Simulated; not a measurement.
Ac, configuration [Rn] 6d1 7s2. Method: scalar-relativistic Kohn-Sham, PBE, spin-polarised, spherical densities, finite nucleus; open shells are filled with parallel spins first (spin-orbit coupling, left out, can overturn this in heavy ions); Fermi nuclear charge, rms radius 5.6697 fm; computed with a radial shooting solver on a logarithmic mesh with Libxc functionals.

Radial electron density D(r) = 4 pi r^2 rho(r):

| r (bohr) | D(r) (e/bohr) | spin D(r) |
|---|---|---|
| 0.001256 | 25.09 | -0.00000631 |
| 0.001743 | 37.87 | -0.00000969 |
| 0.0024 | 54.72 | -0.0000146 |
| 0.003305 | 75.57 | -0.0000222 |
| 0.004552 | 98.17 | -0.0000351 |
| 0.006268 | 117.6 | -0.0000604 |
| 0.008702 | 127.1 | -0.000117 |
| 0.01198 | 122.8 | -0.000231 |
| 0.0165 | 113.1 | -0.000419 |
| 0.02273 | 118.4 | -0.000545 |
| 0.0313 | 148.6 | -0.00000712 |
| 0.04345 | 173.1 | 0.00257 |
| 0.05983 | 154.2 | 0.00766 |
| 0.0824 | 137.2 | 0.0115 |
| 0.1135 | 162.6 | 0.00704 |
| 0.1563 | 142.2 | -0.000426 |
| 0.2169 | 98.58 | 0.0100 |
| 0.2987 | 116.5 | 0.0206 |
| 0.4114 | 84.14 | 0.00117 |
| 0.5665 | 41.31 | 0.0208 |
| 0.7802 | 32.21 | 0.0602 |
| 1.074 | 17.50 | 0.000360 |
| 1.492 | 9.002 | 0.0406 |
| 2.054 | 5.122 | 0.264 |
| 2.829 | 2.073 | 0.346 |
| 3.895 | 0.9907 | 0.232 |
| 5.364 | 0.4332 | 0.0842 |
| 7.447 | 0.08626 | 0.0136 |
| 10.26 | 0.006726 | 0.00109 |
| 14.12 | 0.0001533 | 0.0000373 |

D(r) has 4 maxima, at r = 0.00913, 0.0445, 0.124, 0.308 bohr, and minima at 0.0182, 0.0785, 0.220 bohr, inside which lie 1.85, 10.89, 30.13 electrons.

The calculation behind this took 0.35 s of wall time on one thread (processor not recorded).
